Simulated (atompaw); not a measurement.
Ta (Z = 73) PAW (atompaw): all-electron and pseudo phase curves

* Element: tantalum
* Generator: atompaw 4.2.0.5
* Type: PAW
* Functional: PBEsol
* Relativity: scalar-relativistic
* Frozen core: [Kr] 4d10 4f14 5s2
* Valence charge: 11
* Reference configuration: 5p6 5d3 6s0 6p0 (charge +2)
* Partial waves: 6s (bound, empty): rc 2.55 bohr; 6s channel at -0.05 Ry: rc 2.45 bohr; 5p (bound): rc 1.45 bohr; 6p (bound, empty): rc 2.55 bohr; 5d (bound): rc 1.80 bohr; 5d channel at -0.2 Ry: rc 1.80 bohr
* Local potential: ultrasoft scheme with l = 3 at 0 Ry, radius 2.15 bohr
* Core correction: smooth core density matched at 1.50 bohr
* Augmentation charge: sinc compensation charge, radius 2.35 bohr; PAW radius 2.55 bohr; waves and projectors: custom rrkj gramschmidtortho

The phase is arctan(r·u′/u) with u = r·R(r), unwrapped; energies in Ry, scanned from -6 to 5 Ry. A pole is an energy at which the radial function vanishes at the test radius. The pseudo phase is shifted by a multiple of π to meet the all-electron one at the reference energy, and phase errors are pseudo minus all-electron; the curves can meet again beyond the range given. Levels narrower than the energy grid can be missing from the lists of poles.

Problem. For each channel, where are the poles, and over which energies does the pseudopotential scatter like the atom?

Solution.

```
channel  radius (bohr)  reference energy (Ry)  poles, all-electron  poles, pseudo  unbroken range about the reference energy with phases within 0.05 rad  phase error 1 Ry above the reference energy (rad)
      s           2.56                  -1.35                 1.55     0.90, 1.54                                                              below 0.9                                             -0.000
      p           2.56                  -0.91          -3.91, 3.34    -3.91, 2.49                                                              below 1.8                                             -0.044
      d           2.56                  -1.35                -0.62          -0.62                                                        the whole range                                             -0.000
```

Phases in the p channel:

```csv
E (Ry),all-electron,pseudo
-6.00,1.366,1.364
-5.52,1.346,1.343
-5.04,1.313,1.310
-4.56,1.225,1.221
-4.08,-1.129,-1.129
-3.60,-1.709,-1.711
-3.12,-1.782,-1.784
-2.64,-1.833,-1.835
-2.16,-1.889,-1.891
-1.68,-1.968,-1.969
-1.20,-2.098,-2.099
-0.72,-2.363,-2.364
-0.24,-2.992,-3.012
0.24,-3.845,-3.893
0.72,-4.268,-4.315
1.20,-4.454,-4.500
1.68,-4.554,-4.603
2.16,-4.618,-4.673
2.64,-4.663,-4.729
3.12,-4.698,-4.783
3.60,-4.728,-4.843
4.08,-4.756,-4.926
4.56,-4.783,-5.071
```

Timing: the atompaw run behind this took 9.4 s (wall time) on one thread (processor not recorded).
